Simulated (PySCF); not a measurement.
Work out the structure from these simulated measurements.

Formula: C7H8O2Si.

- Rotational structure: rotational constants A, B, C: 1.838, 0.641, 0.505 GHz [GFN2-xTB]
- Dipole: 2.60 D [PBE0/pcSseg-1]
- NMR, other nuclei: isotropic shieldings of nuclei other than C and H, by class: 22 (1 O), 308 (1 O), 394 (1 Si) ppm [GIAO PBE0/pcSseg-1]
- 13C NMR: chemical shifts (computed TMS as zero) by class: 154.2 (1 C), 147.5 (1 C), 120.4 (1 C), 119.9 (1 C), 111.0 (1 C), 88.1 (1 C), 5.8 (1 C) ppm [GIAO PBE0/pcSseg-1]
- 1H NMR: chemical shifts (computed TMS as zero) by class: 7.72 (1 H), 7.60 (1 H), 6.74 (1 H), 5.66 (1 H), 2.11 (3 H), 1.45 (1 H) ppm [GIAO PBE0/pcSseg-1]

Electronic properties: PySCF, gas phase, density fitting. Levels stand in brackets. The structure is a single GFN2-xTB conformer in the gas phase; no vibrational or solvent corrections. GFN2-xTB frequencies show an imaginary mode (23i cm⁻¹), so this geometry is no minimum at that level. NMR classes are plain means over equivalent atoms (diastereotopic ones count apart unless rotation or inversion swaps them), as if these changed places fast.

Q: Propose a structure and show how it fits.

A: Numbering: `[CH3:1][C:2]#[C:3][Si@@H:4]([OH:5])[c:6]1[cH:7][cH:8][o:9][cH:10]1`. Its formula, C7H8O2Si, gives 5 degrees of unsaturation: 1 ring and 4 π bonds in the structure found (Kekulé form). 7 carbons fall into 7 classes; from least to most shielded: aromatic CH next to a ring oxygen [C10] (154.2 ppm), aromatic CH next to a ring oxygen [C8] (147.5 ppm), aromatic CH carbon [C7] (120.4 ppm), substituted aromatic carbon [C6] (119.9 ppm), alkyne carbon [C2] (111.0 ppm), alkyne carbon [C3] (88.1 ppm), propargylic carbon [C1] (5.8 ppm). Hydrogen classes from least to most shielded: 1 H on an aromatic CH next to a ring oxygen, C10 (7.72 ppm), 1 H on an aromatic CH next to a ring oxygen, C8 (7.60 ppm), 1 H on an aromatic CH carbon, C7 (6.74 ppm), 1 H on an oxygen-bound silicon, Si4 (5.66 ppm), 3 H on a propargylic carbon, C1 (2.11 ppm), 1 H on a silanol oxygen, O5 (1.45 ppm). The other shieldings belong to: 22 ppm, furan-type oxygen [O9]; 308 ppm, silanol oxygen [O5]; 394 ppm, oxygen-bound silicon [Si4]. The optimised geometry has point group C1 and is an asymmetric top. Structure: `c1c(cco1)[Si@@H](C#CC)O`. Computed isomers that give other values at the same levels: `C=CC(=O)C1=CC(=O)[SiH2]C1` (13C chemical shifts (computed TMS as zero) by class: 241.2 (1 C), 198.2 (1 C), 180.3 (1 C), 146.8 (1 C), 142.8 (1 C), 139.9 (1 C), 12.8 (1 C) ppm); `C=C=C(C#C[SiH2]C)C(=O)O` (13C chemical shifts (computed TMS as zero) by class: 239.7 (1 C), 169.5 (1 C), 105.9 (1 C), 103.5 (1 C), 91.2 (1 C), 85.8 (1 C), -5.1 (1 C) ppm); `C=C(C=O)[SiH2]c1ccco1` (13C chemical shifts (computed TMS as zero) by class: 202.6 (1 C), 157.0 (1 C), 155.9 (1 C), 155.8 (1 C), 154.1 (1 C), 131.1 (1 C), 117.3 (1 C) ppm). The assignments are read from this structure; whether some other isomer fits the data as well wasn't checked. The mirror image fits equally.

Shape of the structure used: `[CH3:1][C:2]#[C:3][Si@@H:4]([OH:5])[c:6]1[cH:7][cH:8][o:9][cH:10]1`: C3–Si4–C6–C7 45°, H–O5–Si4–C3 -57°.

Timing: 4 timed runs behind this (PBE0/pcSseg-1 NMR shielding; inputs of 18 atoms) took 53 s to 1.7 min of wall time each, on one thread of various Arm Neoverse and Intel Xeon processors. The hosts were shared, so the times are rough.
